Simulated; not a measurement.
All-electron atom: the nobelium ion No1.75+ in [Hg] 5f14 7s(up 0.5, down 0.5) 6p(up 3, down 2.25) (fractional occupations, a model configuration). Calculated with a radial shooting solver on a logarithmic mesh with Libxc functionals: scalar-relativistic Kohn-Sham, BLYP, spin-polarised, spherical densities, finite nucleus; Fermi nuclear charge, rms radius 5.9 fm (estimated from 0.836 A^(1/3) + 0.57 fm).

Unscreened Slater integrals over Kohn-Sham orbitals (hartree). They are taken over the spin-up orbitals.

F0(7s,7s): 0.28963
F0(7s,5f): 0.36591
G3(7s,5f): 0.020607
F0(7s,6p): 0.35148
G1(7s,6p): 0.041085
F0(5f,5f): 0.88135
F2(5f,5f): 0.43304
F4(5f,5f): 0.28188
F6(5f,5f): 0.20675
F0(5f,6p): 0.67158
F2(5f,6p): 0.28543
G2(5f,6p): 0.17967
G4(5f,6p): 0.13278
F0(6p,6p): 0.58621
F2(6p,6p): 0.31975

Derived for the open shells (J is the average intra-shell exchange parameter used in DFT+U). 6p: J = F2/5 = 0.06395 hartree.

Cost: the run behind this took 0.36 s (wall time) on one thread (processor not recorded).
